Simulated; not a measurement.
Basis-set extrapolation for `[CH3][Al]([OH])[AlH2]` (PBE0-D4/def2-TZVP geometry, frozen core). Multiplicity 1, RHF reference.

|  | def2-TZVPP | def2-QZVPP |
| --- | --- | --- |
| HF | -600.169635 | -600.189668 |
| MP2 correlation | -0.577605 | -0.620506 |
| CCSD(T) correlation | -0.641637 | not run |

Energies in hartree. Use E(X) = E(∞) + A·exp(−7.88·√X) for Hartree–Fock and E(X) = E(∞) + B·X^(−2.97) for correlation, with X = 3 and 4, and add CCSD(T) minus MP2 of the smaller set to the MP2 limit.

What is the CCSD(T) energy at the basis-set limit?

HF limit: -600.189668 + (-0.020033) × 0.13774 = -600.19243. MP2 limit: -0.620506 + (-0.042901) × 0.74074 = -0.65228. Higher-order term: -0.641637 − (-0.577605) = -0.06403. Total: -600.90874 hartree, 255.9 kJ/mol below CCSD(T)/def2-TZVPP.

Wall times of runs on this molecule (10 atoms): PBE0-D4/def2-TZVPP single point, 3.9 s; PBE0-D4/def2-TZVP relaxation, 3.6 min. They ran on 2 threads of Arm Neoverse V1. The hosts were shared with other jobs. The program was a development build.
